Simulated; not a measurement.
Question: Cf+, 97 electrons, occupied as [Rn] 5f10 7s1. Method: Dirac Kohn-Sham, PBE, spin-unpolarised, spherical densities, point nucleus; open shells are shared between the two j in proportion to 2j + 1; speed of light set to 13703.6 atomic units (100 times the physical value, a model run); computed with a radial shooting solver on a logarithmic mesh with Libxc functionals. Some entries of the table are withheld. Estimate them.

| orbital | occ. | eigenvalue (eV) | r(max) (bohr) | <1/r> (bohr^-1) |
|---|---|---|---|---|
| 1s1/2 | 2 | -114552.4 | 0.01024 | 97.44 |
| 2s1/2 | 2 | -20126.17 | 0.05532 | 23.17 |
| 2p1/2 | 2 | -19514.92 | 0.04278 | 23.22 |
| 2p3/2 | 4 | -19514.56 | 0.04278 | 23.22 |
| 3s1/2 | 2 | -5177.677 | 0.1489 | 9.176 |
| 3p1/2 | 2 | -4874.428 | 0.1393 | 9.145 |
| 3p3/2 | 4 | -4874.346 | 0.1393 | 9.145 |
| 3d3/2 | 4 | -4307.753 | 0.1083 | 9.104 |
| 3d5/2 | 6 | -4307.730 | 0.1083 | 9.104 |
| 4s1/2 | 2 | -1349.358 | 0.3221 | 4.209 |
| 4p1/2 | 2 | -1206.131 | 0.3182 | 4.137 |
| 4p3/2 | 4 | -1206.109 | 0.3182 | 4.137 |
| 4d3/2 | 4 | -938.1877 | 0.3048 | 3.996 |
| 4d5/2 | 6 | -938.1820 | 0.3048 | 3.996 |
| 4f5/2 | 6 | -564.3281 | 0.2553 | 3.783 |
| 4f7/2 | 8 | -564.3264 | 0.2553 | 3.783 |
| 5s1/2 | 2 | -296.5449 | 0.6512 | 1.993 |
| 5p1/2 | 2 | -238.8262 | 0.6676 | 1.904 |
| 5p3/2 | 4 | -238.8207 | 0.6677 | 1.904 |
| 5d3/2 | 4 | -136.7039 | 0.7076 | 1.705 |
| 5d5/2 | 6 | -136.7027 | 0.7076 | 1.705 |
| 6s1/2 | 2 | -43.7303 | 1.407 | 0.8236 |
| 6p1/2 | 2 | (1) | (2) | 0.7218 |
| 6p3/2 | 4 | (3) | (4) | 0.7218 |
| 5f5/2 | 4.28571 | -17.9936 | 0.8343 | 1.223 |
| 5f7/2 | 5.71429 | -17.9934 | 0.8343 | 1.223 |
| 7s1/2 | 1 | -7.7674 | 3.741 | 0.2912 |
| 6d3/2 | 0 | -7.7135 | 2.147 | (5) |
| 6d5/2 | 0 | -7.7134 | 2.147 | (6) |
| 7p1/2 | 0 | -5.2340 | 4.568 | 0.2364 |
| 7p3/2 | 0 | -5.2339 | 4.568 | 0.2364 |

Answer: 
(1) 6p1/2 eigenvalue (eV): -28.2080
(2) 6p1/2 r(max) (bohr): 1.546
(3) 6p3/2 eigenvalue (eV): -28.2073
(4) 6p3/2 r(max) (bohr): 1.546
(5) 6d3/2 <1/r> (bohr^-1): 0.4517
(6) 6d5/2 <1/r> (bohr^-1): 0.4517

Timing: the calculation behind this took 0.46 s (wall time) on one thread (processor not recorded).
